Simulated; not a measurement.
All-electron atom: the protactinium ion Pa3+ in [Rn] 5f2. Method: scalar-relativistic Kohn-Sham, SOGGA, spin-polarised, spherical densities, finite nucleus; open shells are filled with parallel spins first (spin-orbit coupling, left out, can overturn this in heavy ions); Fermi nuclear charge, rms radius 5.6995 fm; computed with a radial shooting solver on a logarithmic mesh with Libxc functionals.

Local quantities along the radius. ELF = 1/(1 + alpha^2) is the electron localisation function; alpha = (tau - tau_W)/tau_unif compares the Pauli kinetic energy density with that of the uniform gas (summed over spins); r v_xc is r times the local exchange-correlation potential of spin up (hartree bohr); s = |grad rho|/(2 (3 pi^2)^(1/3) rho^(4/3)) is the reduced gradient. tau is taken from the large components.

| r (bohr) | ELF | alpha | r v_xc | s |
|---|---|---|---|---|
| 0.001617 | 0.999 | 0.02723 | -0.1913 | 0.7617 |
| 0.001882 | 0.999 | 0.03019 | -0.2099 | 0.7251 |
| 0.002191 | 0.999 | 0.03395 | -0.2303 | 0.6957 |
| 0.002551 | 0.999 | 0.03880 | -0.2525 | 0.6732 |
| 0.00297 | 0.998 | 0.04518 | -0.2764 | 0.6572 |
| 0.003458 | 0.997 | 0.05371 | -0.3019 | 0.6476 |
| 0.004025 | 0.996 | 0.06536 | -0.3285 | 0.6443 |
| 0.004686 | 0.993 | 0.08167 | -0.3558 | 0.6473 |
| 0.005455 | 0.989 | 0.1051 | -0.3832 | 0.6564 |
| 0.006351 | 0.981 | 0.1396 | -0.4100 | 0.6714 |
| 0.007393 | 0.965 | 0.1916 | -0.4352 | 0.6915 |
| 0.008607 | 0.931 | 0.2720 | -0.4579 | 0.7144 |
| 0.0101 | 0.859 | 0.4047 | -0.4784 | 0.7362 |
| 0.01176 | 0.737 | 0.5974 | -0.4943 | 0.7449 |
| 0.01369 | 0.572 | 0.8652 | -0.5075 | 0.7260 |
| 0.01594 | 0.423 | 1.169 | -0.5205 | 0.6621 |
| 0.01855 | 0.343 | 1.383 | -0.5394 | 0.5501 |
| 0.0216 | 0.348 | 1.368 | -0.5741 | 0.4194 |
| 0.02514 | 0.433 | 1.144 | -0.6305 | 0.3202 |
| 0.02927 | 0.567 | 0.8747 | -0.7014 | 0.2815 |
| 0.03407 | 0.684 | 0.6800 | -0.7728 | 0.2974 |
| 0.03967 | 0.741 | 0.5917 | -0.8332 | 0.3476 |
| 0.04618 | 0.726 | 0.6148 | -0.8746 | 0.4118 |
| 0.05376 | 0.627 | 0.7711 | -0.8937 | 0.4650 |
| 0.06259 | 0.466 | 1.070 | -0.8971 | 0.4658 |
| 0.07345 | 0.355 | 1.348 | -0.9101 | 0.3706 |
| 0.0855 | 0.391 | 1.248 | -0.9728 | 0.2470 |
| 0.09954 | 0.541 | 0.9207 | -1.081 | 0.2034 |
| 0.1159 | 0.676 | 0.6925 | -1.180 | 0.2541 |
| 0.1349 | 0.701 | 0.6532 | -1.228 | 0.3535 |
| 0.157 | 0.583 | 0.8466 | -1.213 | 0.4482 |
| 0.1828 | 0.370 | 1.304 | -1.161 | 0.4385 |
| 0.2128 | 0.310 | 1.492 | -1.171 | 0.2663 |
| 0.2478 | 0.474 | 1.053 | -1.309 | 0.1530 |
| 0.2885 | 0.666 | 0.7088 | -1.441 | 0.2047 |
| 0.3358 | 0.716 | 0.6293 | -1.497 | 0.3305 |
| 0.3909 | 0.629 | 0.7685 | -1.443 | 0.4723 |
| 0.4551 | 0.426 | 1.162 | -1.318 | 0.5550 |
| 0.5341 | 0.312 | 1.483 | -1.225 | 0.4537 |
| 0.6218 | 0.444 | 1.120 | -1.275 | 0.3246 |
| 0.7238 | 0.625 | 0.7750 | -1.339 | 0.3546 |
| 0.8427 | 0.634 | 0.7595 | -1.339 | 0.4708 |
| 0.981 | 0.504 | 0.9920 | -1.273 | 0.5757 |
| 1.142 | 0.380 | 1.279 | -1.197 | 0.5893 |
| 1.329 | 0.399 | 1.227 | -1.173 | 0.5332 |
| 1.548 | 0.542 | 0.9199 | -1.174 | 0.5470 |
| 1.802 | 0.655 | 0.7260 | -1.147 | 0.6885 |
| 2.098 | 0.651 | 0.7323 | -1.057 | 0.9606 |
| 2.442 | 0.517 | 0.9664 | -0.8828 | 1.413 |
| 2.843 | 0.276 | 1.621 | -0.6571 | 2.170 |
| 3.336 | 0.074 | 3.540 | -0.5211 | 3.595 |
| 3.884 | 0.011 | 9.308 | -0.4524 | 6.253 |
| 4.521 | 0.001 | 30.18 | -0.3040 | 11.70 |
| 5.263 | 0.000 | 114.0 | -0.1816 | 23.40 |
| 6.128 | 0.000 | 467.8 | -0.09848 | 50.10 |

On this mesh the ELF has minima near r = 0.019, 0.073, 0.21, 0.53, 1.1 bohr, which separate the shells, and maxima near 0.040 (0.74), 0.13 (0.70), 0.34 (0.72), 0.84 (0.63), 1.8 (0.65).

Time and hardware: the calculation behind this needed 0.45 s of wall time on one thread (processor not recorded).
